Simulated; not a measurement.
Reactions of `[SiH3][SiH2]OBCl`.

Computed with an electronic-structure code on PBE0-D4/def2-TZVP structures; ΔE is electronic, products minus reactants. CCSD(T)/CBS is the MP2 limit (def2-TZVPP, def2-QZVPP) plus CCSD(T) − MP2 in def2-TZVPP, frozen cores. This one scheme is used for every species. DFT in def2-TZVPP. For Ga, Sc, Se outer-core shells are correlated without core-valence functions, which leaves a few kJ/mol of doubt a bond. Scalar relativity is left out up to krypton. Each species was taken in one conformer, which may not be the lowest. Close contacts that the SMILES don't draw, and that count in the energies: Cl···B 2.33 Å in `B[Si](O)([SiH3])Cl`.

| reaction | CCSD(T)/CBS(def2) (kcal/mol) |
| --- | --- |
| `[SiH3][SiH2]OBCl` + `[CH3][AlH][SH]` → `[CH3][AlH][S][SiH3]` + `[SiH3]OBCl` | -16.6 |
| `[SiH3][SiH2]OBCl` + `[OH][Ga]([OH])[Cl]` → `[OH][Ga]([Cl])[O][SiH3]` + `[SiH3]OBCl` | ? |
| `[SiH3][SiH2]OBCl` + `OCS` → `OCS[SiH3]` + `[SiH3]OBCl` | -16.6 |
| `[SiH3][SiH2]OBCl` + H₂O → `OBO[SiH2][SiH3]` + HCl | -10.3 |
| `[SiH3][SiH2]OBCl` + H–F → `FBO[SiH2][SiH3]` + HCl | ? |
| `[SiH3][SiH2]OBCl` → `B[Si](O)([SiH3])Cl` | 38.1 |
| `[SiH3][SiH2]OBCl` + `CB(O)S` → `OB(S)[SiH2][SiH3]` + `COBCl` | ? |
| `[SiH3][SiH2]OBCl` + `[NH2][Sc]([OH])[Cl]` → `OBO[SiH2][SiH3]` + `[NH2][Sc]([Cl])[Cl]` | -20.7 |
| `[SiH3][SiH2]OBCl` → `[SiH3]OBCl` + `[SiH2]` | 54.5 |
| `[SiH3][SiH2]OBCl` + `[SiH3][SeH]` → `[SiH3][Se]BCl` + `O[SiH2][SiH3]` | 15.8 |

Problem. Fill in the missing values. (An estimate is asked.)

Solution. Computed: `[SiH3][SiH2]OBCl` + `[OH][Ga]([OH])[Cl]` → `[OH][Ga]([Cl])[O][SiH3]` + `[SiH3]OBCl`: -25.4 kcal/mol; `[SiH3][SiH2]OBCl` + H–F → `FBO[SiH2][SiH3]` + HCl: -13.4 kcal/mol; `[SiH3][SiH2]OBCl` + `CB(O)S` → `OB(S)[SiH2][SiH3]` + `COBCl`: +45.5 kcal/mol.

Largest T1 diagnostic: 0.015, for `[NH2][Sc]([OH])[Cl]`.

Wall times of runs on species here (2 to 12 atoms): CCSD(T)/def2-QZVPP single point (6 runs), 0.75 to 23 s each on 2 threads, plus one NVIDIA H100 GPU for 2 of the runs; PBE0-D4/def2-TZVP vibrational analysis (16 runs), 0.8 s to 3.2 min each on 2 to 4 threads. They ran on various AMD EPYC, Arm Neoverse and Intel Xeon processors (where recorded). Some hosts and some GPUs were shared with other jobs. The program was a development build.
